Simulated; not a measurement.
Results of a calculation; reference values are marked as such.
Problem. Coulomb parameter of the 3d shell of neutral vanadium in the model configuration [Ar] 3d1 4s2 4p2, as a second difference U = [E(n + 0.5) + E(n - 0.5) - 2 E(n)] / (0.5)^2 with all orbitals relaxed. "Bare": the charge of the atom changes with n. "Screened": the 4p shell takes up the change at fixed total charge, which measures U(3d,3d) + U(4p,4p) - 2 U(3d,4p). Level of theory: scalar-relativistic Kohn-Sham, PBE, spin-unpolarised, spherical densities, point nucleus (a radial shooting solver on a logarithmic mesh with Libxc functionals). Estimate both.

Solution. U(bare) = 13.127 eV, U(screened by 4p) = 5.620 eV, against the Slater integral F0(3d,3d) = 21.751 eV with frozen orbitals. The step up makes a negative ion, whose loosely bound charge lowers the bare value.

Run times: 5 timed runs behind this took 0.1 to 0.11 s of wall time each (median 0.1 s), on one thread (processor not recorded).
